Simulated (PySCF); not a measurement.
**Spin states and ions at one geometry of [Ac(NH3)]3+**

PySCF 2.14.0, RKS B3LYP, Ac Stuttgart RSC 1997 with ECP60, N def2-SVP, H def2-SVP; non-relativistic Hamiltonian with scalar-relativistic core potentials where named; density fitting; no spin-orbit coupling; singlets restricted, open shells unrestricted. The geometry is relaxed for charge +3, singlet, vacuum:

```xyz
5

Ac    0.0000    0.0000   -0.1484
N     0.0000    0.0000    2.4225
H     0.9376    0.0000    2.8813
H    -0.4688    0.8120    2.8813
H    -0.4688   -0.8120    2.8813
```

Energies count from the relaxed state; an electron taken off or put on is at rest in vacuum. Charges and spins are Mulliken's.

Q: Order these states by energy, lowest first.
A. charge +2, doublet, vacuum
B. charge +3, singlet, vacuum
C. charge +4, doublet, vacuum
D. charge +3, triplet, vacuum

A: A (-16.24 eV), B (0.00 eV), D (7.43 eV), C (28.81 eV).

Q: How do charge and spin on the first atom follow?

A: 
```json
{"state": "charge +3, singlet, vacuum", "spin squared": "0.00", "charge on Ac1 (e)": "2.52", "spin on Ac1 (e)": "0.00", "dipole about the centre of mass (D)": "4.11"}
{"state": "charge +3, triplet, vacuum", "spin squared": "2.00", "charge on Ac1 (e)": "1.92", "spin on Ac1 (e)": "1.06", "dipole about the centre of mass (D)": "11.67"}
{"state": "charge +4, doublet, vacuum", "spin squared": "0.75", "charge on Ac1 (e)": "2.86", "spin on Ac1 (e)": "0.07", "dipole about the centre of mass (D)": "12.18"}
{"state": "charge +2, doublet, vacuum", "spin squared": "0.75", "charge on Ac1 (e)": "1.63", "spin on Ac1 (e)": "0.99", "dipole about the centre of mass (D)": "3.88"}
```

With an electron taken off (doublet) the charges change, summed by element, by Ac +0.33 e, N +0.33 e, H +0.34 e. The vertical ionisation energy is 28.81 eV, against −ε(HOMO) = 25.64 eV of the relaxed state. The level lies 3.2 eV too high, as is usual for semilocal functionals and global hybrids, which keep a self-interaction error.

With an electron put on (doublet) the charges change, summed by element, by Ac -0.90 e, N +0.02 e, H -0.12 e. The vertical electron affinity is 16.24 eV, against −ε(LUMO) = 18.37 eV of the relaxed state.

Open shells may have lower solutions than those found.

Timing: 6 timed runs behind this (inputs of 5 atoms) needed 2.9 to 47 s of wall time each (median 13 s), on 2 threads of Arm Neoverse V1. The hosts were shared with other jobs.
